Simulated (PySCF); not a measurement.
Al2H8N2, neutral, multiplicity 1.

```xyz
12

Al     0.0000     0.0000    -1.4227
Al     0.0000     0.0000     1.4227
N      0.0000    -1.3629     0.0000
H      0.8169    -1.9749     0.0000
H     -0.8169    -1.9749     0.0000
H     -1.4053     0.0000    -2.1772
H      1.4053     0.0000    -2.1772
N      0.0000     1.3629     0.0000
H      0.8169     1.9749     0.0000
H     -0.8169     1.9749     0.0000
H     -1.4053     0.0000     2.1772
H      1.4053     0.0000     2.1772
```

Geometry optimised at PBE0-D3(BJ)/def2-SVP. The isomer is the one that the SMILES or the coordinates give; other isomers of the formula were not compared.

Method: PBE/pcSseg-1 (PySCF). Non-relativistic, no solvent.

Give the absolute GIAO shielding of each atom: isotropic value and principal components (ppm). (The exact figures need the calculation; the answer reports its results.)


| atom | σ(iso) | σ11 | σ22 | σ33 | span |
|---|---|---|---|---|---|
| Al1 | 405.2 | 382.9 | 396.9 | 435.7 | 52.8 |
| Al2 | 405.2 | 382.9 | 396.9 | 435.7 | 52.8 |
| N3 | 233.3 | 220.9 | 230.3 | 248.7 | 27.7 |
| H4 | 30.3 | 24.9 | 25.8 | 40.2 | 15.3 |
| H5 | 30.3 | 24.9 | 25.8 | 40.2 | 15.3 |
| H6 | 26.7 | 24.0 | 24.7 | 31.4 | 7.3 |
| H7 | 26.7 | 24.0 | 24.7 | 31.4 | 7.3 |
| N8 | 233.3 | 220.9 | 230.3 | 248.7 | 27.7 |
| H9 | 30.3 | 24.9 | 25.8 | 40.2 | 15.3 |
| H10 | 30.3 | 24.9 | 25.8 | 40.2 | 15.3 |
| H11 | 26.7 | 24.0 | 24.7 | 31.4 | 7.3 |
| H12 | 26.7 | 24.0 | 24.7 | 31.4 | 7.3 |
